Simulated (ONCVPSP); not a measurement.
**Pseudopotential generation for Pt: ONCV, PBE, non-relativistic.**

Input for ONCVPSP 4.0.1:

```
# ATOM AND REFERENCE CONFIGURATION
# atsym  z   nc   nv     iexc    psfile
  Pt 78.00   10    4        4      upf
#
#   n    l    f
    1    0    2.00
    2    0    2.00
    2    1    6.00
    3    0    2.00
    3    1    6.00
    3    2   10.00
    4    0    2.00
    4    1    6.00
    4    2   10.00
    4    3   14.00
    5    0    2.00
    5    1    6.00
    5    2    9.00
    6    0    1.00
#
# PSEUDOPOTENTIAL AND OPTIMIZATION
# lmax
    2
#
#   l,   rc,      ep,       ncon, nbas, qcut
    0    1.70    0.00    3    6    8.80
    1    1.45    0.00    5   10    8.90
    2    1.50    0.00    4    7    5.80
#
# LOCAL POTENTIAL
# lloc, lpopt,  rc(5),   dvloc0
    4    5    1.25    0.00
#
# VANDERBILT-KLEINMAN-BYLANDER PROJECTORs
# l, nproj, debl
    0    2    0.90
    1    2    2.20
    2    2    1.20
#
# MODEL CORE CHARGE
# icmod, fcfact, rcfact
    3    3.25    1.50
#
# LOG DERIVATIVE ANALYSIS
# epsh1, epsh2, depsh
   -4.00    5.00    0.02
#
# OUTPUT GRID
# rlmax, drl
    6.00    0.01
#
# TEST CONFIGURATIONS
# ncnf
    4
# nvcnf
#   n    l    f
    4
    5    0    2.00
    5    1    6.00
    5    2    9.00
    6    0    0.00
#
    4
    5    0    2.00
    5    1    6.00
    5    2    8.00
    6    0    0.00
#
    4
    5    0    2.00
    5    1    6.00
    5    2    7.00
    6    0    0.00
#
    4
    5    0    2.00
    5    1    6.00
    5    2    9.50
    6    0    0.50
#
```

Command:

```bash
oncvpspnr.x < Pt.dat > Pt.out
```

Resulting log (shortened: citation, most of the input echo, consistency checks and plot data are left out):

```
ONCVPSP  (Optimized Norm-Conservinng Vanderbilt PSeudopotential)
scalar-relativistic version 4.0.1

#   n    l    f        energy (Ha)
    1    0    2.00    -2.6149473E+03
    2    0    2.00    -4.3509415E+02
    2    1    6.00    -4.1806013E+02
    3    0    2.00    -1.0132602E+02
    3    1    6.00    -9.3322659E+01
    3    2   10.00    -7.8394366E+01
    4    0    2.00    -2.1149320E+01
    4    1    6.00    -1.7717715E+01
    4    2   10.00    -1.1419827E+01
    4    3   14.00    -3.0213309E+00
    5    0    2.00    -2.9416948E+00
    5    1    6.00    -1.8755627E+00
    5    2    9.00    -2.6543339E-01
    6    0    1.00    -1.5083020E-01

Reference configufation results
  iterations    25
  all-electron total energy (Ha)   -1.73347872D+04

Begin loop to  construct optimized pseudo wave functions
and semi-local pseudopoentials for all angular momenta

Calculating optimized projector #   1

 for l=   0

    Fraction of norm inside rc  0.954443
    Optimizing pswf for qcut=   8.80 a_B^-1,  ecut=  38.73 Ha
    Residual kinetic energy error=  2.66D-07 Ha

    Energy error per electron        Cutoff
         Ha          eV             Ha
         0.01000     0.27211       17.98
         0.00100     0.02721       23.02
         0.00010     0.00272       26.97
         0.00001     0.00027       30.11

Calculating optimized projector #   2

 for l=   0

    Fraction of norm inside rc  0.049755
    Optimizing pswf for qcut=   8.80 a_B^-1,  ecut=  38.73 Ha
    Residual kinetic energy error=  1.52D-08 Ha

    Energy error per electron        Cutoff
         Ha          eV             Ha
         0.01000     0.27211       13.71
         0.00100     0.02721       20.58
         0.00010     0.00272       25.76
         0.00001     0.00027       29.98

   Wellstate for l =  1  n =  6
     eigenvalue =   0.3244
     asymptotic potential =   0.8244
     half-point radius =  3.4245

Calculating optimized projector #   1

 for l=   1

    Fraction of norm inside rc  0.801980
    Optimizing pswf for qcut=   8.90 a_B^-1,  ecut=  39.63 Ha
    Residual kinetic energy error=  5.02D-05 Ha

    Energy error per electron        Cutoff
         Ha          eV             Ha
         0.01000     0.27211       24.96
         0.00100     0.02721       32.10
         0.00010     0.00272       37.87
         0.00001     0.00027      129.21

Calculating optimized projector #   2

 for l=   1

    Fraction of norm inside rc  0.067129
    Optimizing pswf for qcut=   8.90 a_B^-1,  ecut=  39.63 Ha
    Residual kinetic energy error=  1.72D-05 Ha

    Energy error per electron        Cutoff
         Ha          eV             Ha
         0.01000     0.27211       18.84
         0.00100     0.02721       29.19
         0.00010     0.00272       35.46
         0.00001     0.00027       43.64

   Wellstate for l =  2  n =  6
     eigenvalue =   0.9346
     asymptotic potential =   1.4346
     half-point radius =  3.5395

Calculating optimized projector #   1

 for l=   2

    Fraction of norm inside rc  0.497214
    Optimizing pswf for qcut=   5.80 a_B^-1,  ecut=  16.81 Ha
    Residual kinetic energy error=  2.70D-03 Ha

    Energy error per electron        Cutoff
         Ha          eV             Ha
         0.01000     0.27211       14.42
         0.00100     0.02721       19.28
         0.00010     0.00272       53.68
         0.00001     0.00027       71.33

Calculating optimized projector #   2

 for l=   2

    Fraction of norm inside rc  0.134724
    Optimizing pswf for qcut=   5.80 a_B^-1,  ecut=  16.81 Ha
    Residual kinetic energy error=  1.86D-03 Ha

    Energy error per electron        Cutoff
         Ha          eV             Ha
         0.01000     0.27211       13.67
         0.00100     0.02721       17.83
         0.00010     0.00272       30.36
         0.00001     0.00027       64.86

Construct Vanderbilt / Kleinmman-Bylander projectors

B matrix Hermiticity error, ll=   0
   1   2    7.5863E-09

  Orthonormal projector coefficients  1.3403E+01  1.7507E+00

B matrix Hermiticity error, ll=   1
   1   2    4.1832E-09

  Orthonormal projector coefficients  1.1110E+01  1.3647E+00

B matrix Hermiticity error, ll=   2
   1   2    6.7720E-10

  Orthonormal projector coefficients  5.0228E+00  1.1340E+00

Model core correction analysis
  based on d2Exc/dn_idn_j

d2excae - all-electron derivatives

   -2.725328D-02   -2.498877D-02   -1.477886D-02   -1.260153D-03
   -2.498883D-02   -2.390622D-02   -1.604206D-02   -1.630738D-03
   -1.477894D-02   -1.604211D-02   -1.684364D-02   -7.524070D-03
   -1.260043D-03   -1.630433D-03   -7.522805D-03   -2.706076D-02

d2excps - pseudofunction derivatives with no core correction

   -3.771350D-02   -3.096587D-02   -1.684082D-02   -2.057187D-03
   -3.096661D-02   -2.872312D-02   -1.798139D-02   -2.045773D-03
   -1.684123D-02   -1.798154D-02   -1.759795D-02   -7.681333D-03
   -2.057141D-03   -2.045490D-03   -7.680065D-03   -2.712854D-02

rms 2nd derivative error    3.727796E-03

rmatch, rhocmatch    0.8262   16.4784

Teter function model core charge with specified parameters

d2excps - pseudofunction derivatives with core correction

   -2.468660D-02   -2.281688D-02   -1.375332D-02   -1.266047D-03
   -2.281688D-02   -2.258538D-02   -1.546836D-02   -1.608657D-03
   -1.375334D-02   -1.546837D-02   -1.650967D-02   -7.530550D-03
   -1.265935D-03   -1.608350D-03   -7.529281D-03   -2.706759D-02

rms 2nd derivative error    1.135824E-03

Pseudoatom total energy -116.874706

Diagnostic tests using Vanderbilt-Kleinman-Bylander pseudopotentials
  1 or more projectors used as specified by nproj input data

   l    rcore       rmatch      e in        delta e   norm test  slope test

   0   1.7039590   1.7556949  -2.9416948  -0.0000006   1.0000000   0.9999999
   0   1.7039590   1.7556949  -0.1508302   0.0000005   1.0000040   0.9999993

   1   1.4585175   1.5028013  -1.8755627   0.0000000   1.0000000   1.0000000
   1   1.4585175   1.5028013   0.3244373  -0.0000000   1.0000000   1.0000000

   2   1.5028013   1.5484296  -0.2654334   0.0000000   1.0000000   1.0000000
   2   1.5028013   1.5484296   0.9345666   0.0000000   1.0000000   1.0000000

 Testing for bound ghosts
   n   l    E NL Schr. Eq   E Basis Diag.   E Cutoff

   1   0       -2.941695       -2.941687     44.41
   2   0       -0.150830       -0.087972     44.41

   2   1       -1.875563       -1.875524    235.38

   3   2       -0.265433       -0.258381    114.07

 Testing for highly-localized positive-energy ghosts
       l    <radius>/rc     E Basis Diag.   E Cutoff

       0        0.413666        5.827054     44.41  WARNING - GHOST(+)

Test configuration 0

   n   l     f        eae           eps        diff
   1   0  2.0000-2614.94726460
   2   0  2.0000 -435.09414786
   2   1  6.0000 -418.06012877
   3   0  2.0000 -101.32601873
   3   1  6.0000  -93.32265858
   3   2 10.0000  -78.39436574
   4   0  2.0000  -21.14931951
   4   1  6.0000  -17.71771461
   4   2 10.0000  -11.41982698
   4   3 14.0000   -3.02133095
   5   0  2.0000   -2.94169483   -2.94169543   -5.98D-07
   5   1  6.0000   -1.87556275   -1.87556275    0.00D+00
   5   2  9.0000   -0.26543339   -0.26543338    4.16D-09
   6   0  1.0000   -0.15083020   -0.15082968    5.20D-07

    Total energies and differences
      AE_ref= -1.73347872D+04  AE_tst= -1.73347872D+04  dif=  0.00D+00
      PS_ref= -1.16874706D+02  PS_tst= -1.16874706D+02  dif= -1.42D-13
      PSP excitation error=  1.42D-13

Test configuration 1

   n   l     f        eae           eps        diff
   1   0  2.0000-2615.22594588
   2   0  2.0000 -435.37111138
   2   1  6.0000 -418.33714854
   3   0  2.0000 -101.60353162
   3   1  6.0000  -93.60015663
   3   2 10.0000  -78.67168539
   4   0  2.0000  -21.42714427
   4   1  6.0000  -17.99552584
   4   2 10.0000  -11.69758651
   4   3 14.0000   -3.29913182
   5   0  2.0000   -3.22155800   -3.22192962   -3.72D-04
   5   1  6.0000   -2.15625622   -2.15636763   -1.11D-04
   5   2  9.0000   -0.54308478   -0.54304025    4.45D-05

    Total energies and differences
      AE_ref= -1.73347872D+04  AE_tst= -1.73345226D+04  dif=  2.65D-01
      PS_ref= -1.16874706D+02  PS_tst= -1.16610081D+02  dif=  2.65D-01
      PSP excitation error= -2.14D-05

Test configuration 2

   n   l     f        eae           eps        diff
   1   0  2.0000-2615.70918282
   2   0  2.0000 -435.85587351
   2   1  6.0000 -418.82189150
   3   0  2.0000 -102.08710299
   3   1  6.0000  -94.08377374
   3   2 10.0000  -79.15560253
   4   0  2.0000  -21.90997617
   4   1  6.0000  -18.47835879
   4   2 10.0000  -12.18043977
   4   3 14.0000   -3.78166538
   5   0  2.0000   -3.69508406   -3.69553715   -4.53D-04
   5   1  6.0000   -2.62436142   -2.62455713   -1.96D-04
   5   2  8.0000   -0.97856400   -0.97859764   -3.36D-05

    Total energies and differences
      AE_ref= -1.73347872D+04  AE_tst= -1.73337662D+04  dif=  1.02D+00
      PS_ref= -1.16874706D+02  PS_tst= -1.15853685D+02  dif=  1.02D+00
      PSP excitation error= -5.00D-06

Test configuration 3

   n   l     f        eae           eps        diff
   1   0  2.0000-2616.25527640
   2   0  2.0000 -436.40382367
   2   1  6.0000 -419.36992973
   3   0  2.0000 -102.63236372
   3   1  6.0000  -94.62915310
   3   2 10.0000  -79.70157588
   4   0  2.0000  -22.45339742
   4   1  6.0000  -19.02176322
   4   2 10.0000  -12.72382467
   4   3 14.0000   -4.32433405
   5   0  2.0000   -4.22163933   -4.22265968   -1.02D-03
   5   1  6.0000   -3.14333788   -3.14388615   -5.48D-04
   5   2  7.0000   -1.46104341   -1.46133122   -2.88D-04

    Total energies and differences
      AE_ref= -1.73347872D+04  AE_tst= -1.73325498D+04  dif=  2.24D+00
      PS_ref= -1.16874706D+02  PS_tst= -1.14637228D+02  dif=  2.24D+00
      PSP excitation error= -1.47D-04

Test configuration 4

   n   l     f        eae           eps        diff
   1   0  2.0000-2614.88307613
   2   0  2.0000 -435.02849682
   2   1  6.0000 -417.99454560
   3   0  2.0000 -101.26073771
   3   1  6.0000  -93.25737098
   3   2 10.0000  -78.32894016
   4   0  2.0000  -21.08420602
   4   1  6.0000  -17.65258842
   4   2 10.0000  -11.35465359
   4   3 14.0000   -2.95620153
   5   0  2.0000   -2.87940816   -2.87968535   -2.77D-04
   5   1  6.0000   -1.81532367   -1.81539934   -7.57D-05
   5   2  9.5000   -0.21695326   -0.21691962    3.36D-05
   6   0  0.5000   -0.13139854   -0.13143416   -3.56D-05

    Total energies and differences
      AE_ref= -1.73347872D+04  AE_tst= -1.73348371D+04  dif= -5.00D-02
      PS_ref= -1.16874706D+02  PS_tst= -1.16924651D+02  dif= -4.99D-02
      PSP excitation error= -1.87D-05
```

oncvpspnr.x prints “scalar-relativistic version” in its banner although the run is non-relativistic.

The run took about 5.5 s on one core of a shared server CPU.
